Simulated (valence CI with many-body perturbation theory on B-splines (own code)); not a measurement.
# E1 transitions of Fr74+

Level of theory: valence CI with perturbative core correlation (CI+MBPT): three valence electrons over a frozen Dirac-Fock core [Ne], a basis of 11 s, 11 p, 9 d, 7 f, 5 g, 2 h, 1 i functions for each j, with the one-electron correlation potential Σ1, the two-electron term Σ2, the three-electron term Σ3, Breit, model QED; selected CI, second order for the rest (own B-spline code, finite nucleus).

No measured spectrum was set against this ion. As an estimate, large intervals hold to a few tenths of a per cent, small ones and those within an open d or f shell to about a per cent.

Lines 1 to 50 of 258 in falling wavelength, among levels below 2613.2 eV, chosen from the strongest by gf and those to the six lowest levels. Wavelengths and rates use the calculated energies. Electric multipoles are in the length gauge, E1 and E2 with the static RPA response of the core. Weak lines are less certain than strong ones. Lines between different terms over intervals too small for the method are left out, as are lines whose strength nearly cancels. The highest levels of a list are the least certain.

Levels are named by their leading jj configuration (3d3/2^4 stands for four electrons in 3d with j = 3/2), which in mixed levels can hold well under half, so a name can repeat and another be missing. Letters in brackets count levels of one name in rising energy.

| λ vac (Å) | Upper | Lower | A (s⁻¹) | S (a.u.) |
| --- | --- | --- | --- | --- |
| 68.48 | (3s 3p1/2 3p3/2) J=3/2 [a] | (3s^2 3p3/2) J=3/2 | 3.09e+09 | 1.96e-03 |
| 65.96 | (3p1/2 3p3/2 3d5/2) J=7/2 [b] | (3s 3p3/2 3d5/2) J=5/2 [b] | 1.41e+10 | 1.60e-02 |
| 65.00 | (3p1/2 3p3/2 3d5/2) J=9/2 | (3s 3p3/2 3d5/2) J=7/2 [b] | 1.47e+10 | 1.99e-02 |
| 60.75 | (3s 3p1/2 3p3/2) J=5/2 | (3s^2 3p3/2) J=3/2 | 2.34e+10 | 1.56e-02 |
| 60.59 | (3s 3p1/2 3d5/2) J=7/2 | (3s^2 3d5/2) J=5/2 | 3.65e+10 | 3.21e-02 |
| 59.38 | (3s 3p1/2 3d3/2) J=3/2 [a] | (3s 3p1/2 3p3/2) J=3/2 [b] | 9.18e+07 | 3.80e-05 |
| 57.42 | (3p1/2 3p3/2 3d5/2) J=9/2 | (3s 3p3/2 3d5/2) J=7/2 [a] | 1.71e+10 | 1.59e-02 |
| 57.17 | (3s 3p1/2 3d5/2) J=5/2 [b] | (3s^2 3d5/2) J=5/2 | 2.84e+10 | 1.57e-02 |
| 56.65 | (3p1/2 3d3/2^2) J=3/2 | (3s 3d3/2^2) J=5/2 | 3.86e+10 | 1.38e-02 |
| 56.57 | (3s 3d3/2 3d5/2) J=7/2 [a] | (3s 3p3/2 3d5/2) J=5/2 [b] | 1.56e+10 | 1.12e-02 |
| 56.52 | (3p1/2 3p3/2 3d3/2) J=7/2 | (3s 3p3/2 3d3/2) J=5/2 [a] | 1.77e+10 | 1.26e-02 |
| 56.36 | (3p1/2 3p3/2 3d3/2) J=7/2 | (3s 3p3/2 3d3/2) J=7/2 | 2.78e+10 | 1.96e-02 |
| 56.34 | (3s 3p1/2^2) J=1/2 | (3s^2 3p1/2) J=1/2 | 6.22e+10 | 1.10e-02 |
| 56.13 | (3p1/2 3p3/2 3d5/2) J=5/2 [a] | (3s 3p3/2 3d5/2) J=3/2 [a] | 3.97e+10 | 2.08e-02 |
| 56.01 | (3s 3p1/2 3d5/2) J=3/2 | (3s^2 3d5/2) J=5/2 | 4.00e+10 | 1.39e-02 |
| 54.76 | (3p1/2 3p3/2 3d5/2) J=3/2 [b] | (3s 3p3/2 3d5/2) J=1/2 | 4.40e+10 | 1.43e-02 |
| 54.67 | (3s 3p1/2 3p3/2) J=3/2 [b] | (3s^2 3p3/2) J=3/2 | 4.04e+10 | 1.30e-02 |
| 54.67 | (3p1/2^2 3p3/2) J=3/2 | (3s 3p1/2 3p3/2) J=3/2 [b] | 5.41e+10 | 1.75e-02 |
| 54.54 | (3p1/2^2 3d5/2) J=5/2 | (3s 3p1/2 3d5/2) J=3/2 | 5.35e+10 | 2.57e-02 |
| 53.56 | (3s 3p1/2 3d3/2) J=3/2 [a] | (3s 3p1/2 3p3/2) J=5/2 | 1.72e+10 | 5.21e-03 |
| 53.53 | (3p1/2 3p3/2 3d5/2) J=3/2 [a] | (3s 3p3/2 3d5/2) J=5/2 [a] | 6.23e+10 | 1.89e-02 |
| 53.49 | (3p1/2^2 3d5/2) J=5/2 | (3s 3p1/2 3d5/2) J=5/2 [b] | 5.39e+10 | 2.44e-02 |
| 52.61 | (3s 3p1/2 3d3/2) J=5/2 | (3s 3p1/2 3p3/2) J=3/2 [b] | 1.50e+10 | 6.48e-03 |
| 52.59 | (3p1/2 3p3/2^2) J=5/2 | (3s 3p3/2^2) J=5/2 | 3.95e+10 | 1.70e-02 |
| 52.59 | (3p1/2 3p3/2 3d5/2) J=5/2 [a] | (3s 3p3/2 3d5/2) J=5/2 [a] | 3.95e+10 | 1.70e-02 |
| 51.82 | (3p1/2 3p3/2 3d5/2) J=7/2 [b] | (3s 3p3/2 3d5/2) J=7/2 [a] | 3.52e+10 | 1.93e-02 |
| 51.47 | (3p1/2 3p3/2 3d3/2) J=5/2 [a] | (3p1/2 3p3/2^2) J=5/2 | 4.44e+10 | 1.79e-02 |
| 51.32 | (3s 3p1/2 3p3/2) J=1/2 | (3s^2 3p3/2) J=3/2 | 4.89e+10 | 6.52e-03 |
| 51.05 | (3p1/2^2 3d3/2) J=3/2 | (3s 3p1/2 3d3/2) J=5/2 | 1.10e+11 | 2.89e-02 |
| 50.97 | (3p1/2 3p3/2 3d5/2) J=5/2 [b] | (3s 3p3/2 3d5/2) J=7/2 [a] | 5.40e+10 | 2.12e-02 |
| 50.81 | (3p1/2^2 3d5/2) J=5/2 | (3s 3p1/2 3d5/2) J=7/2 | 1.01e+11 | 3.91e-02 |
| 50.64 | (3p1/2 3p3/2 3d5/2) J=7/2 [a] | (3s 3p3/2 3d5/2) J=9/2 | 7.73e+10 | 3.96e-02 |
| 50.62 | (3p1/2 3p3/2^2) J=3/2 | (3s 3p3/2^2) J=5/2 | 8.20e+10 | 2.10e-02 |
| 49.95 | (3p1/2 3p3/2 3d3/2) J=5/2 [b] | (3s 3p3/2 3d3/2) J=7/2 | 8.55e+10 | 3.16e-02 |
| 49.70 | (3p1/2^2 3p3/2) J=3/2 | (3s 3p1/2 3p3/2) J=5/2 | 8.65e+10 | 2.10e-02 |
| 49.25 | (3p1/2^2 3d3/2) J=3/2 | (3p1/2^2 3p3/2) J=3/2 | 7.45e+10 | 1.76e-02 |
| 49.09 | (3p1/2 3p3/2 3d5/2) J=9/2 | (3s 3p3/2 3d5/2) J=9/2 | 5.46e+10 | 3.19e-02 |
| 48.71 | (3s 3p1/2 3d3/2) J=3/2 [a] | (3s 3p1/2 3p3/2) J=3/2 [a] | 2.24e+10 | 5.12e-03 |
| 47.99 | (3s 3p1/2 3d3/2) J=5/2 | (3s 3p1/2 3p3/2) J=5/2 | 1.48e+10 | 4.84e-03 |
| 47.85 | (3p1/2 3d3/2^2) J=5/2 | (3p1/2 3p3/2 3d3/2) J=5/2 [a] | 2.84e+10 | 9.21e-03 |
| 46.78 | (3p1/2 3d3/2^2) J=3/2 | (3p1/2 3p3/2 3d3/2) J=5/2 [b] | 5.25e+10 | 1.06e-02 |
| 46.00 | (3s 3p1/2 3d3/2) J=1/2 | (3s 3p1/2 3p3/2) J=3/2 [b] | 2.15e+09 | 2.06e-04 |
| 45.50 | (3p1/2^2 3p3/2) J=3/2 | (3s 3p1/2 3p3/2) J=3/2 [a] | 8.39e+09 | 1.56e-03 |
| 44.06 | (3s 3p1/2 3d3/2) J=5/2 | (3s 3p1/2 3p3/2) J=3/2 [a] | 9.77e+06 | 2.48e-06 |
| 43.98 | (3s 3p1/2 3d3/2) J=3/2 [b] | (3s 3p1/2 3p3/2) J=3/2 [b] | 3.52e+09 | 5.92e-04 |
| 42.63 | (3s^2 3d3/2) J=3/2 | (3s^2 3p3/2) J=3/2 | 2.21e+07 | 3.38e-06 |
| 40.71 | (3s 3p1/2 3d3/2) J=3/2 [b] | (3s 3p1/2 3p3/2) J=5/2 | 1.06e+10 | 1.41e-03 |
| 39.33 | (3s 3p1/2 3d3/2) J=1/2 | (3s 3p1/2 3p3/2) J=3/2 [a] | 8.23e+09 | 4.94e-04 |
| 37.85 | (3s 3p1/2 3d3/2) J=3/2 [b] | (3s 3p1/2 3p3/2) J=3/2 [a] | 1.47e+09 | 1.57e-04 |
| 30.79 | (3s 3p3/2 3d5/2) J=3/2 [a] | (3s 3p3/2^2) J=3/2 | 1.87e+11 | 1.08e-02 |

Cost: the calculation behind this took 96 s (wall time) on one thread of AMD EPYC 7B13 (Zen 3). The host was shared with other jobs, which can slow a run.
